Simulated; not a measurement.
`C=C(F)/C(F)=C/F` → `FC1=CCC1(F)F`  (isomerisation)

Computed with an electronic-structure code on PBE0-D4/def2-TZVP structures; ΔE is electronic, products minus reactants. CBS: MP2 limit from def2 TZ/QZ plus the TZ coupled-cluster correction, frozen cores. Functionals use def2-TZVPP. B3LYP here is the variant with VWN-RPA as its local correlation; programs differ in this. HSE06 is defined as in plane-wave codes. Each species was taken in one conformer, which may not be the lowest.

(1) Is it downhill or uphill in electronic energy at CCSD(T)/CBS, and by how much? (Estimate.)

(2) What do these levels give: revPBE-D4, PBE0-D4, B3LYP-D4, r2SCANh-D4, B2PLYP, PBE, revPBE, HSE06, HF/def2-TZVPP, MP2/def2-TZVPP, HF/CBS(def2), CCSD/CBS(def2)? (Best estimate.)

Largest T1 diagnostic among the species: 0.013.

Results:

(1) The program gave: Downhill: ΔE = -13.0 kJ/mol.

(2) The program gave: revPBE-D4 -5.0, PBE0-D4 -17.7, B3LYP-D4 10.3, r2SCANh-D4 -5.9, B2PLYP 0.3, PBE -4.5, revPBE -1.6, HSE06 -16.7, HF/def2-TZVPP -3.3, MP2/def2-TZVPP -21.3, HF/CBS(def2) -2.4, CCSD/CBS(def2) -14.4 kJ/mol.

From PBE to PBE0 (25 % exact exchange), in def2-TZVPP and without D4, ΔE moves by −12.5 kJ/mol. In def2-TZVPP, CCSD(T) changes the Hartree–Fock value by −9.1 kJ/mol (the triples alone add +1.4 kJ/mol) and MP2 changes it by −18.0 kJ/mol.

Wall times of runs on species here (10 atoms): revPBE-D4/def2-TZVPP single point (2 runs), 2.2 to 2.6 s each; PBE0-D4/def2-TZVPP single point (2 runs), 3 s each; PBE0-D4/def2-TZVP relaxation (2 runs), 24 to 25 s each; CCSD(T)/def2-TZVPP single point (2 runs), 5.6 to 5.9 min each. They ran on 4 threads of Arm Neoverse V1. The hosts were shared, so the times are rough. The program was a development build.
